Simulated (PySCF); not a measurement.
Isomers of C3H4O. Isolated molecules, 0 K electronic values unless said otherwise. One relaxed conformer stands for each flexible species; it need not be the lowest. Strings in code marks are SMILES.

Quantity: electronic energy of isomers of C3H4O relative to `CC=C=O`, in kcal/mol.

Level 1: B3LYP/3-21G // PBE-D3(BJ)/def2-TZVP (PySCF)
Level 2: B3LYP/6-311+G** // PBE-D3(BJ)/def2-TZVP (PySCF)
Level 3: PBE/6-31G* // PBE-D3(BJ)/def2-TZVP (PySCF)
Level 4: HF/STO-3G // PBE-D3(BJ)/def2-TZVP (PySCF)

| species | level 1 | level 2 | level 3 | level 4 |
|---|---|---|---|---|
| `CC#CO` | 33.4 | 31.6 | 37.3 | 19.6 |
| `C#CCO` | 40.3 | 31.3 | 41.6 | 25.8 |
| `OC1=CC1` (H–O–C–C torsion 180°) | 57.6 | 46.2 | 45.6 | 41.6 |
| `C#COC` | 41.2 | 44.6 | 48.4 | 26.1 |
| `C=C1CO1` | 44.1 | 33.0 | 28.7 | 19.9 |
